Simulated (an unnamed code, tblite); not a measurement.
Removing and adding an electron: Tc(CF3)(CO)5 (TcC₆O₅F₃). The state is a singlet with charge 0. Geometry: PBE-D4/def2-SVP. The unnamed code, gas phase; energy differences of separate SCF runs; the oxidised species was run as a doublet alone; the reduced species was run as a doublet alone.

Cartesian coordinates in Å:
```
Tc -0.204 0.238 -0.313
C 0.830 -0.937 1.265
F 1.807 -1.757 0.763
F -0.026 -1.769 1.942
F 1.443 -0.184 2.227
C -1.148 1.246 -1.737
O -1.702 1.829 -2.570
C 0.475 1.895 0.565
O 0.878 2.841 1.085
C -0.767 -1.541 -1.023
O -1.079 -2.579 -1.414
C -1.785 0.260 0.905
O -2.687 0.269 1.622
C 1.489 0.128 -1.363
O 2.476 0.061 -1.954
```

In the def2 sets Tc takes a core potential; there is no spin–orbit coupling. The xTB rows come from tblite. HOMO above LUMO, or a gap near zero within one spin, warns that the state may not be the lowest or that an electron is smeared out.

| level | −HOMO (eV) | vertical IE (eV) | −LUMO (eV) | vertical EA (eV) | HOMO–LUMO gap (eV) | IE − EA (eV) | remarks |
| --- | --- | --- | --- | --- | --- | --- | --- |
| GFN1-xTB | 12.84 | 15.49 | 9.93 | 7.37 | 2.91 | 8.12 | – |
| GFN2-xTB | 11.39 | 14.01 | 8.85 | 6.35 | 2.54 | 7.65 | – |
| PBE-D4/def2-TZVP | 7.08 | 9.70 | 3.24 | 0.93 | 3.84 | 8.76 | HOMO above zero (-1 doublet), gap within one spin near zero (+1 doublet) |
| r2SCAN-D4/def2-TZVP | 7.39 | 9.83 | 3.17 | 0.93 | 4.22 | 8.90 | HOMO above zero (-1 doublet) |
| PBE0-D4/def2-TZVP | 8.38 | 9.87 | 2.36 | – | 6.02 | – | – |

   A HOMO above zero means that the electron is unbound at that level or that self-interaction error raises the level; the energy of removing that electron tells which. Raw xTB energy differences between charge states are shifted by several eV; the methods need an empirical correction for them. Sets without diffuse functions give affinities that are too small.

Wall-clock times with 15 atoms in the input: PBE-D4/def2-TZVP single point in the unnamed code (3 runs), 19 to 98 s each on 4 threads; r2SCAN-D4/def2-TZVP single point in the unnamed code (3 runs), 29 s to 3.4 min each on 4 threads; PBE0-D4/def2-TZVP single point in the unnamed code (2 runs), 70 s to 11 min each on 4 threads. They ran on Intel Xeon at 2.5 GHz. The hosts were shared, and the unnamed code was a development build.
